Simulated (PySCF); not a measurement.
`Cl[SiH2][Si@@H]1[C@@H]([SiH3])CC1`, C$_{3}$H$_{11}$ClSi$_{3}$

Geometry:
| atom | x (Å) | y (Å) | z (Å) |
| --- | --- | --- | --- |
| Si1 | 1.748 | 1.393 | -1.308 |
| C2 | 0.540 | 0.055 | -0.730 |
| C3 | 1.176 | -1.244 | -0.186 |
| C4 | 0.229 | -1.540 | 0.990 |
| Si5 | -0.501 | 0.232 | 0.882 |
| Si6 | -2.780 | 0.578 | 0.763 |
| Cl7 | -3.622 | -0.545 | -0.698 |
| H8 | 2.577 | 0.884 | -2.405 |
| H9 | 2.615 | 1.774 | -0.190 |
| H10 | 0.987 | 2.558 | -1.767 |
| H11 | -0.127 | -0.190 | -1.562 |
| H12 | 2.188 | -1.063 | 0.176 |
| H13 | 1.224 | -2.044 | -0.926 |
| H14 | -0.487 | -2.321 | 0.741 |
| H15 | 0.737 | -1.844 | 1.903 |
| H16 | 0.125 | 1.135 | 1.867 |
| H17 | -3.499 | 0.224 | 1.988 |
| H18 | -3.138 | 1.963 | 0.450 |

The calculation used TDDFT PBE0/def2-SVPD circular dichroism and optical rotation, one conformer, gas phase in PySCF 2.14.0. Geometry: GFN2-xTB.

The molecule is flexible and this is one conformer; a measurement averages over conformers.

(1) What are the CIP labels of the stereocentres?

(2) Which excitations and rotatory strengths does the calculation give?

Answers

(1) C2 R, Si5 S.

(2) Rotatory strengths R in 10⁻⁴⁰ esu² cm², velocity form and length form (origin at the centre of mass); f in length form.
| state | E (eV) | λ (nm) | f | R (velocity) | R (length) | main |
| --- | --- | --- | --- | --- | --- | --- |
| 1 | 5.90 | 210 | 0.042 | +7.0 | +5.4 | HOMO→LUMO 0.51, HOMO−1→LUMO 0.44 |
| 2 | 5.95 | 208 | 0.034 | +6.6 | +6.6 | HOMO−1→LUMO 0.38, HOMO→LUMO+1 0.33 |
| 3 | 6.00 | 207 | 0.019 | +24.7 | +23.7 | HOMO→LUMO+1 0.56, HOMO→LUMO 0.26 |
| 4 | 6.26 | 198 | 0.036 | -18.8 | -16.0 | HOMO−1→LUMO+1 0.84 |
| 5 | 6.62 | 187 | 0.017 | -37.3 | -36.6 | HOMO−2→LUMO 0.79, HOMO−2→LUMO+1 0.10 |
| 6 | 6.88 | 180 | 0.009 | -8.0 | -9.1 | HOMO−2→LUMO+1 0.65, HOMO−3→LUMO 0.11 |
| 7 | 6.92 | 179 | 0.010 | +3.8 | +4.9 | HOMO−3→LUMO 0.41, HOMO−3→LUMO+1 0.37 |
| 8 | 7.14 | 174 | 0.064 | -11.4 | -10.6 | HOMO→LUMO+2 0.70, HOMO→LUMO+3 0.10 |
| 9 | 7.19 | 173 | 0.005 | -8.1 | -7.6 | HOMO−4→LUMO 0.34, HOMO−3→LUMO+1 0.25 |
| 10 | 7.25 | 171 | 0.025 | +33.8 | +31.1 | HOMO→LUMO+3 0.71, HOMO→LUMO+2 0.12 |
| 11 | 7.30 | 170 | 0.009 | +17.4 | +15.2 | HOMO−4→LUMO 0.55, HOMO−3→LUMO+1 0.17 |
| 12 | 7.39 | 168 | 0.029 | -54.3 | -53.6 | HOMO→LUMO+4 0.42, HOMO−4→LUMO+1 0.22 |

Among the states computed, the strongest CD band (largest |R|) is state 12. The largest dissymmetry factor in size, g = 4R/(D+G), with D and G the electric and magnetic dipole strengths, is -0.021 for state 5 (velocity form, f = 0.018), among bands with |R| over 0.5. The mirror image has the same energies and oscillator strengths and all R with the opposite sign.

Run time: the PySCF run behind this (18 atoms in its input) needed 2.1 min of wall time on one thread of Arm Neoverse V2, with a peak memory of 1.1 GiB. The host was shared with other jobs.
